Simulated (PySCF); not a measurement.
These 2 structures share the formula C8H6MoO6 (singlet state). Level of theory: PBE0-D3(BJ)/def2-SVP geometry optimisation, gas phase, def2 core potentials past Kr (PySCF 2.14.0). One conformer each; no zero-point energy, no entropy. No frequencies were run at this level. Point groups hold within 0.08 Å.

Question: Rank from lowest to highest electronic energy at this level (kJ/mol).
A. Mo(C(OMe)Me)(CO)5, `C[O+]=[C-](C)->[Mo](<-[C-]#[O+])(<-[C-]#[O+])(<-[C-]#[O+])(<-[C-]#[O+])<-[C-]#[O+]`
B. Mo(OCMe2)(CO)5 (`CC(C)=[O]->[Mo](<-[C-]#[O+])(<-[C-]#[O+])(<-[C-]#[O+])(<-[C-]#[O+])<-[C-]#[O+]`)

Answer: B (0.0), A (149.1).

| SMILES | E (Eh) | E rel (kJ/mol) | dipole (D) | point group | A, B, C (MHz) |
| --- | --- | --- | --- | --- | --- |
| CC(C)=[O]->[Mo](<-[C-]#[O+])(<-[C-]#[O+])(<-[C-]#[O+])(<-[C-]#[O+])<-[C-]#[O+] | -826.74835 | 0.0 | 7.15 | C1 | 563.2, 392.2, 379.6 |
| C[O+]=[C-](C)->[Mo](<-[C-]#[O+])(<-[C-]#[O+])(<-[C-]#[O+])(<-[C-]#[O+])<-[C-]#[O+] | -826.69156 | 149.1 | 4.13 | C1 | 529.7, 462.9, 424.5 |

How do the relative energies change in single points at PBE0/pcSseg-1 (def2-TZVP on Mo) (no added dispersion term) on the same geometries?

| SMILES | PBE0-D3(BJ)/def2-SVP (kJ/mol) | PBE0/pcSseg-1 (def2-TZVP on Mo) (kJ/mol) | shift |
| --- | --- | --- | --- |
| CC(C)=[O]->[Mo](<-[C-]#[O+])(<-[C-]#[O+])(<-[C-]#[O+])(<-[C-]#[O+])<-[C-]#[O+] | 0.0 | 0.0 | 0.0 |
| C[O+]=[C-](C)->[Mo](<-[C-]#[O+])(<-[C-]#[O+])(<-[C-]#[O+])(<-[C-]#[O+])<-[C-]#[O+] | 149.1 | 153.8 | +4.7 |

Each column counts from its own lowest isomer. The order is unchanged; the largest shift is 4.7 kJ/mol.

Wall-clock times with 21 atoms in the input: PBE0/pcSseg-1 Mo:def2-TZVP NMR shielding (2 runs), 67 to 78 s each; PBE0-D3(BJ)/def2-SVP geometry optimisation (2 runs), 4.5 to 4.8 min each. They ran on 2 threads of Intel Xeon 6975P-C. This isn't a like-for-like benchmark. The hosts were shared with other jobs.
